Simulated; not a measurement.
A made-up structure of C2H5NSi, singlet:

C1  (-0.717, 0.739, -0.957)
Si2  (0.131, -0.631, -0.037)
C3  (0.768, -0.469, 1.615)
N4  (1.705, -0.312, 0.760)
H5  (-0.360, 0.786, -1.989)
H6  (2.640, -0.719, 0.768)
H7  (-1.798, 0.583, -0.983)
H8  (-0.044, -1.971, -0.637)
H9  (0.830, -0.422, 2.704)
(Å)

It is relaxed with PBE-D4/def2-SVP and then PBE0-D4/def2-TZVP. Atoms count as bonded within 1.22 times the sum of their covalent radii (H–H: 0.88 Å). The end point is not checked to be a true minimum.

Does its bonding change? (Judge from chemistry; the calculation decides.)

Computed: Yes. Formed: none; broken: Si2–N4.

Where it ends: The first stage lowers the energy by 2.51 eV in 17 steps. It ends as C₂H₅NSi (C=[SiH]C=N):
C1  (-1.102, 0.427, -0.963)
Si2  (0.169, -0.619, -0.532)
C3  (1.125, -0.374, 1.049)
N4  (2.068, -1.179, 1.330)
H5  (-1.675, 0.309, -1.875)
H6  (2.515, -0.942, 2.218)
H7  (-1.395, 1.263, -0.336)
H8  (0.610, -1.770, -1.344)
H9  (0.842, 0.468, 1.698)
(Å)

For scale, one of the runs: PBE0-D4/def2-TZVP relaxation, 160 basis functions, launched by `dft run in.yaml --threads 2 --pin off --events-out ev --progress --plain --max-ram 4352MiB`. Hardware: 2 CPU threads of an Intel Xeon Platinum 8559C, shared host. Wall time about 15 s.
